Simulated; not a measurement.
**Energy profile**

The step: CH₃AlCl₂O ([CH3][O][Al]([Cl])[Cl]) + H₂ → AlHCl₂ ([Cl][AlH][Cl]) + CH₄O ([CH3][OH]) (still joined by a long Al–O bond); bonds formed: Al1–H7, O2–H6; bonds broken: H6–H7; bonds weakened to dative contacts: Al1–O2 (atoms numbered as in the saddle structure below).

```xyz
10
angstrom
Al 0.1286 1.1496 0.8483
O 0.4662 -0.4245 0.0384
C -0.3712 -1.3399 -0.6520
Cl -1.7504 1.9289 0.3542
Cl 0.8794 1.4066 2.7753
H 1.0871 0.5119 -0.5094
H 1.3154 1.5242 -0.3842
H -1.0830 -0.8173 -1.2957
H 0.2505 -2.0047 -1.2526
H -0.9226 -1.9348 0.0774
```

Electronic energies by CCSD(T) at an estimated basis limit (MP2 extrapolated from triple and quadruple zeta, plus CCSD(T) − MP2 in triple zeta), on PBE0-D4/def2-TZVP structures; CH5AlCl2O, singlet; no counterpoise correction. Computed with an electronic-structure code (basis: def2-TZVPP and def2-QZVPP); correlated methods freeze the cores. Extrapolation: Hartree–Fock as exp(−7.88 √X), correlation as X^−2.97.

(1) Give the profile in eV, counted from the separated reactants. (Judge from chemistry; the value comes from the calculation.)

No T1 diagnostic of these runs exceeds 0.011.

Answers

(1) The calculation gives:
```
                                                                                                                                 point      eV
           separated: CH3AlCl2O (linked as [CH3][O][Al]([Cl])[Cl]; Al1, O2, C3, Cl4, Cl5, H8, H9, H10; singlet) + H2 (H6, H7; singlet)   0.000
                                                                                                                       start structure  -0.088
                                                                                                                                saddle   0.885
                                                                                                                         end structure  -0.129
separated: AlHCl2 (linked as [Cl][AlH][Cl]; Al1, Cl4, Cl5, H7; singlet) + CH4O (linked as [CH3][OH]; O2, C3, H6, H8, H9, H10; singlet)   1.164
```

For scale, one of the runs: CCSD(T)/def2-TZVPP, 258 basis functions, launched by `dft run in.yaml --threads 8 --pin off --events-out ev --progress --plain --max-ram 19148MiB`. Time: 76 s of wall clock on 8 CPU threads of an AMD EPYC 7R43; the host was shared. Peak host memory: 5.6 GiB.
